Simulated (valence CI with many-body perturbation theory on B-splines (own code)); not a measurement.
Results of a calculation; reference values are marked as such.
**From CI to CI+MBPT in Og¹¹¹⁺**

Level of theory: relativistic CI+MBPT: five valence electrons over a frozen Dirac-Fock core [He], radial functions for each j: 9 s, 9 p, 8 d, 6 f, 3 g, 1 h, with the one-electron correlation potential Σ1 (screened to all orders), the two-electron term Σ2, the three-electron term Σ3, Breit, model QED; selected single and double excitations, second order for the rest (own B-spline code, finite nucleus).

The last digits are not significant, and no measured levels were compared; by estimate large intervals hold to a few tenths of a per cent, small ones and those within an open d or f shell to about a per cent. Among the levels kept, up to 590 cm⁻¹ of a level comes from second order outside the variational space, and about a tenth of that is noise between levels of different J, which matters for small intervals. The start configuration was taken from a lighter ion of the sequence.

Each rung adds one term. CI alone is the Dirac-Coulomb CI over the frozen core; QED comes last and gives the full result, which names the levels. Energies are above (2s^2 2p1/2^2 2p3/2) J=3/2 on the same rung, in Ry.

Levels are named by their leading jj configuration (3d3/2^4 stands for four electrons in 3d with j = 3/2), which in mixed levels can hold well under half, so a name can repeat and another be missing. Letters in brackets count levels of one name in rising energy.

```
                       Level  CI alone     Σ1     Σ2     Σ3   Breit     QED    Full
  (2s^2 2p1/2 2p3/2^2) J=3/2    1128.4  +0.11  +0.04  -0.05  -14.34   -1.03  1113.1
  (2s^2 2p1/2 2p3/2^2) J=5/2    1132.0  +0.11  +0.04  -0.05  -17.47   -1.03  1113.6
  (2s^2 2p1/2 2p3/2^2) J=1/2    1137.3  +0.11  +0.05  -0.05  -13.31   -1.04  1123.0
  (2s 2p1/2^2 2p3/2^2) J=5/2    1166.2  +0.01  -0.06  -0.06   -7.29   -7.90  1150.9
  (2s 2p1/2^2 2p3/2^2) J=1/2    1178.9  +0.01  -0.05  -0.07   -3.54   -7.91  1167.3
  (2s 2p1/2^2 2p3/2^2) J=3/2    1181.0  +0.01  -0.08  -0.08   -5.16   -7.91  1167.7
     (2s^2 2p1/2^2 3s) J=1/2    1505.5  +0.01  +0.04  -0.03   -1.05   +0.87  1505.3
  (2s^2 2p1/2^2 3p1/2) J=1/2    1516.9  -0.01  +0.03  -0.03   +1.51   -1.21  1517.2
  (2s^2 2p1/2^2 3p3/2) J=3/2    1848.8  +0.01  +0.02  -0.03   -2.39   -1.29  1845.2
  (2s^2 2p1/2^2 3d3/2) J=3/2    1860.3  +0.02  +0.03  -0.03   -2.22   -1.73  1856.3
  (2s^2 2p1/2^2 3d5/2) J=5/2    1921.8  +0.02  +0.03  -0.03   -3.33   -1.63  1916.9
        (2s^2 2p3/2^3) J=3/2    2273.9  +0.21  +0.05  -0.08  -26.41   -2.22  2245.4
(2s 2p1/2 2p3/2^3) J=3/2 [a]    2300.5  +0.12   0.00  -0.08  -18.75   -8.99  2272.8
    (2s 2p1/2 2p3/2^3) J=5/2    2306.8  +0.12  -0.01  -0.09  -23.10   -8.98  2274.8
(2s 2p1/2 2p3/2^3) J=3/2 [b]    2316.7  +0.12  -0.02  -0.10  -20.29   -9.00  2287.4
    (2s 2p1/2 2p3/2^3) J=1/2    2315.7  +0.12  -0.02  -0.10  -18.91   -8.99  2287.8
     (2p1/2^2 2p3/2^3) J=3/2    2357.0  +0.02  -0.12  -0.11   -9.91  -15.74  2331.1
     (2s^2 2p1/2^2 4s) J=1/2    2369.9  +0.02  +0.03  -0.03   -2.85   -0.72  2366.3
  (2s^2 2p1/2^2 4p1/2) J=1/2    2374.4  +0.01  +0.03  -0.03   -2.31   -1.56  2370.5
```

The middle columns are the shifts that each term adds.

Task: How does the ionisation energy move along the ladder, and which term matters most?

Result: CI alone 45524, + Σ1 45524, + Σ2 45525, + Σ3 45524, + Breit 45477, + QED 45453 eV. The largest step is Breit, -47 eV.

Cost: the run behind this took 2 min of wall time on one thread of Arm Neoverse V2. The host was shared with other jobs.
